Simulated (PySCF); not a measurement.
Species: W(CO)6, C₆O₆W (singlet state).
Bonds: W1–C2, W1–C4, W1–C6, W1–C8, W1–C10, W1–C12, C2–O3, C4–O5, C6–O7, C8–O9, C10–O11, C12–O13.

Method used: PBE0-D3(BJ)/def2-SVP geometry optimisation, gas phase, def2 core potentials past Kr (PySCF).

**Question.** Give the optimised bond lengths and angles.

**Answer.** 
```csv
bond,length (Å)
W1–C2 and 5 like bonds,2.072
C2–O3 and 5 like bonds,1.142
```

Bonds in one row agree within 0.01 Å and their mean is given. A selection of angles:
```csv
angle,degrees
C2–W1–C4,179.9
C2–W1–C6,90.0
W1–C2–O3,179.8
```

W1 (tungsten bonded to 6 C) is octahedral (the three widest angles are 180.0°, 180.0° and 179.9°, the others run from 89.8° to 90.1°). All 6 C–O bonds measure 1.142 Å. All 6 C–W bonds measure 2.072 to 2.073 Å.

Point group: Oh (tolerance 0.08 Å). Stationary, but not proved a minimum.

Cost: the PBE0-D3(BJ)/def2-SVP geometry optimisation behind this (13 atoms in its input) took 3 min of wall time on one thread of Intel Xeon 6975P-C, with a peak memory of 1 GiB. The host was shared, so the time is rough.
